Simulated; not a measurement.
All-electron atom: Th65+ in [Ar] 3d7. Method: scalar-relativistic Kohn-Sham, LB94 model potential, spin-polarised, spherical densities, finite nucleus; open shells are filled with parallel spins first (spin-orbit coupling, left out, can overturn this in heavy ions); Fermi nuclear charge, rms radius 5.7848 fm; computed with a radial shooting solver on a logarithmic mesh with Libxc functionals.

Unscreened Slater integrals over Kohn-Sham orbitals (cm^-1). They are taken over the spin-up orbitals. Empty in this configuration: 4s.

F0(3d,3d): 1470800
F2(3d,3d): 757660
F4(3d,3d): 489480
F0(3d,3p): 1370900
F2(3d,3p): 658080
G1(3d,3p): 706920
G3(3d,3p): 471870
F0(3d,3s): 1381800
G2(3d,3s): 572480
F0(3d,4s): 858070
G2(3d,4s): 86334
F0(3p,3p): 1314100
F2(3p,3p): 655180
F0(3p,3s): 1320700
G1(3p,3s): 862050
F0(3p,4s): 841510
G1(3p,4s): 90044
F0(3s,3s): 1330200
F0(3s,4s): 843560
G0(3s,4s): 69120
F0(4s,4s): 688720

Derived for the open shells (J is the average intra-shell exchange parameter used in DFT+U). 3d: Racah B = F2/49 - 5 F4/441 = 9913 cm^-1, C = 35 F4/441 = 38850 cm^-1, C/B = 3.92, F4/F2 = 0.646, J = (F2 + F4)/14 = 89080 cm^-1.

Timing: the run behind this needed 0.14 s on one thread (processor not recorded).
